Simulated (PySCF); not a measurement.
Start geometry of `CB1(C)CCCN->1(C)C` (BMe2(dmp)) from GFN2-xTB (Å):
```
atom  x, y, z in Å
B1     0.621    0.505    0.421
C2     0.214    0.744    1.985
H3    -0.894    0.784    2.202
H4     0.743    1.712    2.323
H5     0.674   -0.031    2.586
C6     2.139    0.391    0.158
H7     2.481    0.395   -0.880
H8     2.580   -0.533    0.580
H9     2.686    1.199    0.715
C10   -0.151    1.744   -0.473
C11   -1.417    1.132   -1.139
C12   -1.600   -0.195   -0.447
N13   -0.377   -0.732   -0.207
C14   -0.439   -1.860    0.789
C15    0.297   -1.297   -1.411
H16   -0.440    2.643    0.135
H17    0.526    2.187   -1.276
H18   -1.266    1.005   -2.218
H19   -2.280    1.747   -1.048
H20   -2.194   -0.004    0.499
H21   -2.269   -0.893   -1.089
H22    0.634   -2.267    1.002
H23   -0.926   -2.669    0.270
H24   -0.905   -1.531    1.655
H25    0.516   -0.481   -2.094
H26   -0.367   -1.972   -1.879
H27    1.262   -1.769   -1.139
```

Question: What comes out of this run: PBE0-D3(BJ)/def2-SVP geometry optimisation, gas phase in PySCF 2.14.0?

Answer: 
```
atom  x, y, z in Å
B1     0.5770    0.5931    0.3872
C2     0.2336    0.7873    1.9627
H3    -0.8412    0.8586    2.2106
H4     0.6718    1.7509    2.2744
H5     0.6780    0.0234    2.6247
C6     2.1609    0.3689    0.1521
H7     2.4731    0.3098   -0.9045
H8     2.5705   -0.5154    0.6746
H9     2.6922    1.2380    0.5766
C10   -0.1482    1.7261   -0.5560
C11   -1.4738    1.1293   -1.0715
C12   -1.6497   -0.2143   -0.3748
N13   -0.2942   -0.7797   -0.1792
C14   -0.3068   -1.9014    0.7616
C15    0.2534   -1.2353   -1.4643
H16   -0.3360    2.6394    0.0307
H17    0.4820    2.0407   -1.4047
H18   -1.4591    0.9851   -2.1643
H19   -2.3522    1.7611   -0.8690
H20   -2.0784   -0.0759    0.6271
H21   -2.2866   -0.9321   -0.9209
H22    0.7263   -2.2125    0.9665
H23   -0.8681   -2.7536    0.3441
H24   -0.7708   -1.5876    1.7029
H25    0.3786   -0.3824   -2.1407
H26   -0.4210   -1.9755   -1.9256
H27    1.2361   -1.6916   -1.3000
```

The energy falls by 102.8 kJ/mol over 13 energy and gradient evaluations, the largest force component goes from 0.1094 to 3.5e-04 Eh/bohr, and the atoms move by 0.107 Å rms after alignment. The bond that changes most is C12–N13 (ends: carbon bonded to C, N and 2 H; nitrogen bonded to B and 3 C), which lengthens by 0.125 Å. Bonds longer at the end by more than 0.005 Å: 12 of 27; shorter: 14. Among the angles that change most is C6–B1–N13, from 117.2° to 109.7°. Among the dihedrals that turn most is C6–B1–N13–C15, from -28° to -42°. Rotational constants go from 1760, 1633, 1368 to 1740, 1636, 1360 MHz. The orientation of the end geometry is arbitrary; only internal coordinates are fixed.

The run used 216 basis functions and 75 SCF cycles in all. Hardware: an Arm Neoverse V1 with one thread, no GPU, on a shared host. Cost: 8.1 min of wall time, 1.1 GiB resident at most.

PBE0-D3(BJ)/def2-SVP frequencies: not computed here. The numbers are those of one conformer.
